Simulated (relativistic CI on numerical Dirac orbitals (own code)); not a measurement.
**What each ingredient does to the levels of Ra²⁶⁺**

Base calculation: Dirac-Coulomb-Breit CI, separate exchange-only KLI orbitals for each configuration, model QED (radiative potential, 1s self-energy scaled to tabulated hydrogen-like ionisation energies), unscaled Slater integrals.

Configurations in the expansion (outside the closed core [Kr] 4d10): 4f¹⁴5s², 4f¹⁴5s5p, 4f¹⁴5s5d, 4f¹³5s²5p, 4f¹⁴5s5f, 4f¹⁴5p5d, 4f¹⁴5s5g, 4f¹³5s²5d, 4f¹⁴5p², 4f¹³5p³, 4f¹³5p²5d, 4f¹⁴5d², 4f¹³5p5d², 4f¹³5d³, 4f¹⁴5f², 4f¹³5p5f², 4f¹³5d5f². Double excitations out of closed p, d and f shells are left out; levels of such configurations are missing from the list, as are those of other unlisted configurations, and high levels can miss mixing partners.

Variants: (1) Breit term removed. Shifts of the energy above 4f¹⁴5s² ¹S0, in cm⁻¹, for the lowest level and the first level of each name with at least 55 % of one term (blank where a level changes its place among those of its configuration and J or its character, or is not in the variant):

```tsv
Level	Base	Δ(1)
4f¹⁴5s² ¹S0	0	0
4f¹⁴5s5p ³P°0	421659	-3658
4f¹⁴5s5p ³P°1	456751	-3533
4f¹⁴5s5p ³P°2	847948	+902
4f¹⁴5s5p ¹P°1	930442	+829
4f¹⁴5p² ³P0	968910	-7243
4f¹³5s²5p ³D3	1209132	-10236
4f¹³5s²5p ³G3	1276494	-7598
4f¹⁴5p² ³P1	1360924	-2759
4f¹⁴5p² ¹D2	1368072	-2471
4f¹³5s²5p ³G5	1633035	-5396
4f¹⁴5s5d ³D1	1634469	+2665
4f¹⁴5s5d ³D2	1648812	+2703
4f¹³5s²5p ³F4	1656018	-5575
4f¹³5s²5p ³D1	1691692	-3255
4f¹⁴5s5d ³D3	1713939	+3223
4f¹⁴5p² ¹S0	1840275	+1710
4f¹⁴5p5d ³F°2	2083709	-852
4f¹⁴5p5d ³F°3	2202809	+694
4f¹³5s²5d ³P°2	2411467	-3857
4f¹³5s²5d ³P°1	2485775	-1783
4f¹³5s²5d ³H°4	2488333	-1092
```

At this charge energies of transitions that change n are usually good to better than 1 %, and those within a shell (Δn = 0) to a few per cent.

Ionisation energy from the two ground configurations alone: base 838.332 eV; Breit term removed 839.118 eV. The NIST ASD value (theoretical) is 860 eV. The gap of more than 2 % comes from missing correlation, or from a tabulated value that is itself an estimate.

LS names give the leading component of a level, which can be under half, so a name can repeat, a term be missing and a line seem to break the LS rules.

Time and hardware: of two timed runs behind this, the shorter took 3.8 s of wall time and the longer 4.8 s, on one thread of Arm Neoverse N1. The hosts were shared with other jobs, which can slow a run.
